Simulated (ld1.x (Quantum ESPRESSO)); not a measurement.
BP86 ultrasoft dataset for Nd, non-relativistic all-electron reference.

neodymium, ultrasoft, made with ld1.x (Quantum ESPRESSO) 7.5 (BP86, non-relativistic). Core [Kr] 4d10, reference 4f4 5s2 5p6 5d0 6s1.75 6p0.25. Waves: 5s (bound): rcut 2.10, rcutus 2.50 bohr; 6s (bound): rcut 2.10, rcutus 2.50 bohr; 5p (bound): rcut 2.30, rcutus 2.55 bohr; 6p (bound): rcut 2.30, rcutus 2.55 bohr; 5d (bound, empty): rcut 2.25, rcutus 3.05 bohr; 5d channel at 0.45 Ry: rcut 2.25, rcutus 3.05 bohr; 4f (bound): rcut 0.95, rcutus 1.00 bohr; 4f channel at 2.4 Ry: rcut 0.95, rcutus 1.00 bohr. Local part: all-electron potential smoothed inside 2.10 bohr (lloc = -1). Core correction: none. Augmentation charge: built from norm-conserving waves at rcut, not smoothed further.

What the tests gave:

```json
{"Configuration tests": "test run stopped at test 3 of 7 (negative rho)", "Lowest eigenvalue of the overlap operator": "0.07 (s channel)"}
```

A Bessel basis up to 400 Ry misses an occupied level by 0.72 Ry, so cutoffs and ghosts were not judged. The potential misses its own reference levels by up to 1.4 eV, so it is not fit for use.

Generation and tests took about 2 s on one core of a shared server CPU.
